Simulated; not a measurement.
All-electron atom: As in [Ar] 3d10 4s2 4p2 4d1 (not the ground configuration). Method: scalar-relativistic Kohn-Sham, PBE, spin-unpolarised, spherical densities, finite nucleus; Fermi nuclear charge, rms radius 4.0968 fm; computed with a radial shooting solver on a logarithmic mesh with Libxc functionals.

X-ray form factor f0, the Fourier transform of the density (f0(0) = 33):

| sin(theta)/lambda (1/angstrom) | f0 (electrons) |
|---|---|
| 0.05 | 31.694 |
| 0.1 | 30.050 |
| 0.15 | 28.179 |
| 0.2 | 26.247 |
| 0.25 | 24.420 |
| 0.3 | 22.732 |
| 0.4 | 19.679 |
| 0.5 | 16.939 |
| 0.6 | 14.507 |
| 0.8 | 10.754 |
| 1 | 8.418 |
| 1.25 | 6.820 |
| 1.5 | 5.914 |
| 2 | 4.608 |

Timing: the run behind this took 0.12 s of wall time on one thread (processor not recorded).
